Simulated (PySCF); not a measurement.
Species: trans-PdBr2(CNMe)2, C₄H₆Br₂N₂Pd (singlet state).
Bonds: Pd1–Br2, Pd1–C3, Pd1–Br9, Pd1–C10, C3–N4, N4–C5, C10–N11, N11–C12. Hydrogens: H6, H7, H8 on C5; H13, H14, H15 on C12.

Method: PBE0-D3(BJ)/def2-SVP geometry optimisation, gas phase, def2 core potentials past Kr (PySCF 2.14.0).

(1) How far are the bound atoms from Pd1?

(2) List the angles at Pd1.

(3) What is the shape at Pd1?

(4) What are the other bond lengths?

(5) Give some angles away from the centre.

(6) What are the rotational constants (commonest isotopes, rigid rotor)?

## Answers

(1) 4 atoms: C10 1.951 Å, C3 1.951 Å, Br2 2.448 Å, Br9 2.448 Å. The nearest atom not counted as bound is N11, at 3.11 Å (others tie with it).

(2) 
| angle | degrees | distance of the outer atoms (Å) |
| --- | --- | --- |
| Br2–Pd1–Br9 | 180.0 | 4.90 |
| C3–Pd1–C10 | 179.8 | 3.90 |
| Br2–Pd1–C3 | 90.4 | 3.14 |
| Br9–Pd1–C10 | 90.2 | 3.14 |
| Br2–Pd1–C10 | 89.7 | 3.12 |
| C3–Pd1–Br9 | 89.6 | 3.12 |

(3) Square planar: angles from 89.6° to 180.0°; τ4 = (360° − α − β)/141° = 0.00 with α and β the two widest (0 for a square, 1 for a tetrahedron).

(4) C3–N4, C10–N11 1.161 Å; N4–C5, N11–C12 1.405 Å. (A selection.)

(5) Pd1–C3–N4 179.4°, C3–N4–C5 179.3°.

(6) A = 532.0, B = 504.2, C = 259.7 MHz: an asymmetric top.

Point group: near C2h, missed by 0.21 Å at most; the miss may be what the optimiser left on a soft mode. Charge 0, singlet. Not checked by PBE0-D3(BJ)/def2-SVP frequencies.

Time: 5.1 min wall; peak memory 1.3 GiB. Hardware: an Arm Neoverse V1 with one thread, shared host with 32 logical CPUs at a one-minute load of 16. These figures are those of the optimisation.
